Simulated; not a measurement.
# Two structures, one formula

The two ends of one reaction step of CH6FNSn, singlet (PBE0-D4/def2-TZVP).

A:

Sn1  (-1.335, 0.049, -1.033)
F2  (1.018, -2.556, -0.328)
N3  (0.190, -0.197, 0.064)
C4  (0.727, 0.816, 0.936)
H5  (0.772, -1.633, -0.113)
H6  (-1.859, -1.222, -2.009)
H7  (-2.221, 1.507, -1.088)
H8  (0.742, 0.441, 1.967)
H9  (0.194, 1.775, 0.940)
H10  (1.771, 1.018, 0.664)
(Å)

B:

| atom | x (Å) | y (Å) | z (Å) |
| --- | --- | --- | --- |
| Sn1 | -0.9183 | -0.5392 | -1.1054 |
| F2 | 0.4881 | -0.9317 | -2.3775 |
| N3 | -0.1201 | -0.3383 | 0.7139 |
| C4 | 0.7850 | 0.7532 | 1.0262 |
| H5 | 0.1693 | -1.2057 | 1.1421 |
| H6 | -1.9293 | -1.9022 | -1.1451 |
| H7 | -1.5248 | 0.9637 | -1.6117 |
| H8 | 0.8357 | 0.9066 | 2.1090 |
| H9 | 0.4069 | 1.6833 | 0.5930 |
| H10 | 1.8075 | 0.6102 | 0.6552 |

Basis: def2-TZVPP; cores frozen in the correlated methods. Filled d shells of the heavier atoms are correlated. Core potentials replace the inner electrons of the atoms past krypton. The def2 sets are not built for correlating such inner shells, so the correlated values are less sure here. B3LYP uses VWN-RPA correlation.

(1) Which structure is lower at CCSD(T), and by how much? (Judge from chemistry; the value comes from the calculation.)

No T1 diagnostic of these runs exceeds 0.021. The restricted Hartree–Fock reference is unstable towards an unrestricted one at one or more of these structures.

## Answers

(1) The calculation gives: B, by 53.41 kcal/mol (electronic energy, against the other). By their contacts, A is a complex of CH₅NSn ([CH3][N][SnH2]) + HF and B is CH₆FNSn ([CH3][NH][SnH2][F]).

All methods give the same order:

```json
{"method": "SPW92", "E(B) − E(A) (kcal/mol)": "-48.48"}
{"method": "PBE-D4", "E(B) − E(A) (kcal/mol)": "-48.80"}
{"method": "BLYP-D4", "E(B) − E(A) (kcal/mol)": "-47.97"}
{"method": "r2SCAN-D4", "E(B) − E(A) (kcal/mol)": "-55.02"}
{"method": "B97M-V", "E(B) − E(A) (kcal/mol)": "-58.54"}
{"method": "PBE0-D4", "E(B) − E(A) (kcal/mol)": "-55.54"}
{"method": "B3LYP-D4", "E(B) − E(A) (kcal/mol)": "-53.76"}
{"method": "r2SCAN0-D4", "E(B) − E(A) (kcal/mol)": "-59.08"}
{"method": "BHLYP-D4", "E(B) − E(A) (kcal/mol)": "-61.96"}
{"method": "CAM-B3LYP-D4", "E(B) − E(A) (kcal/mol)": "-58.81"}
{"method": "wB97X-V", "E(B) − E(A) (kcal/mol)": "-62.01"}
{"method": "wB97M-V", "E(B) − E(A) (kcal/mol)": "-60.06"}
{"method": "B2PLYP", "E(B) − E(A) (kcal/mol)": "-53.21"}
{"method": "PBE-QIDH", "E(B) − E(A) (kcal/mol)": "-57.45"}
{"method": "RPA on PBE", "E(B) − E(A) (kcal/mol)": "-52.43"}
{"method": "HF", "E(B) − E(A) (kcal/mol)": "-72.25"}
{"method": "MP2", "E(B) − E(A) (kcal/mol)": "-51.68"}
{"method": "CCSD", "E(B) − E(A) (kcal/mol)": "-57.42"}
{"method": "CCSD(T)", "E(B) − E(A) (kcal/mol)": "-53.41"}
```

Labels in which every atom is bracketed show which atoms are joined, not bond orders.

For scale, one of the runs: CCSD(T)/def2-TZVPP, 227 basis functions, launched by `dft run in.yaml --threads 4 --pin off --events-out ev --progress --plain --max-ram 9574MiB`. The run took 2.6 min on 4 CPU threads of an Arm Neoverse V2 (shared host), with 4.4 GiB of host memory at its peak.
